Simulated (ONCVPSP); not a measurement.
## Pseudopotential generation for Co (Z = 27): ONCV, PW91, scalar-relativistic.

ONCVPSP 4.0.1 input, shortened (lines: element, Z, core and valence counts, functional; n l f; lmax; l rc ep ncon nbas qcut; lloc lpopt rc5 dvloc0; l nproj debl; icmod fcfact rcfact), PW91, scalar-relativistic:

```
  Co 27.00    4    3  -109134      upf
    1    0    2.00
    2    0    2.00
    2    1    6.00
    3    0    2.00
    3    1    6.00
    3    2    7.00
    4    0    2.00
    2
    0    1.90    0.00    4    8    4.00
    1    1.00    0.00    5    8   14.60
    2    0.85    0.00    3    6   11.50
    2    5    0.85    0.00
    0    2    1.80
    1    3    1.60
    2    0    3.20
    0    0.00    0.00
```

In the p channel the program set the typed energies aside and used -2.414, 0.250, 1.850 Ha.

All-electron outer shells of the reference configuration (PW91, scalar-relativistic, ld1.x):

```
shell  level (eV)  outermost node (bohr)  outermost maximum (bohr)
   3s     -102.40                   0.31                      0.66
   3p      -65.69                   0.28                      0.68
   3d       -8.28                      –                      0.66
   4s       -5.53                   0.96                      2.32
```

Task: Does the generator finish with these settings?

Result: Yes, a potential is produced and its reference levels are reproduced.

Task: Does the potential have ghost states?

Result: Ghosts flagged at negative energy: s at -75.8 eV; GHOST(+) flagged for s at 176.8 eV, s at 193.2 eV. A true bound ghost makes a file unfit for plane-wave use.

Its largest configuration-test error is -39 meV (3p6 3d7 4s0). 1 of 4 tests not solved or not reliable.

The ONCVPSP run behind this took 2.9 s of wall time on one thread (processor not recorded).
